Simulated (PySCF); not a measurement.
Pa⁴⁹⁺: ionisation energy

Pa⁴⁹⁺ [Kr] 4d6 [4d3/2^4 4d5/2^2, M_J = 4] → Pa⁵⁰⁺ [Kr] 4d5 [4d3/2^4 4d5/2^1, M_J = 5/2], as a difference of total energies. All numbers are calculated (PySCF 2.14, the two-component X2C-1e Hamiltonian, in an even-tempered Gaussian basis (16 s from 7.1 bohr⁻², ratio 2.8; 14 p from 9.3 bohr⁻², ratio 2.8; 9 d from 9.3 bohr⁻², ratio 2.8; 3 f from 37 bohr⁻², ratio 3)). Correlated levels: [Ar] 3d10 frozen; the 90 highest virtual spinors dropped. "Screened" scales the spin-orbit matrix elements by Boettger's factors to mimic the two-electron term; Breit and QED terms are absent.

```
                    method  ionisation energy (eV)
           GHF (spin-free)                  2780.2
          GMP2 (spin-free)                  2780.6
 GHF (screened spin-orbit)                  2767.0
GMP2 (screened spin-orbit)                  2766.7
```

Breit and QED terms and the two-electron picture change are absent.

The spin-free rows relax to the high-spin LS determinant and lack the spin-orbit shift.

The labels give the starting determinants; with spin-orbit coupling the two ends relaxed to ⟨J²⟩ = 20.00, ⟨L²⟩ = 13.59, ⟨S²⟩ = 2.89 and ⟨J²⟩ = 8.75, ⟨L²⟩ = 7.02, ⟨S²⟩ = 2.79.

For comparison: 2766 ± 4 eV (theoretical estimate listed by NIST; NIST Atomic Spectra Database, ionization energies).
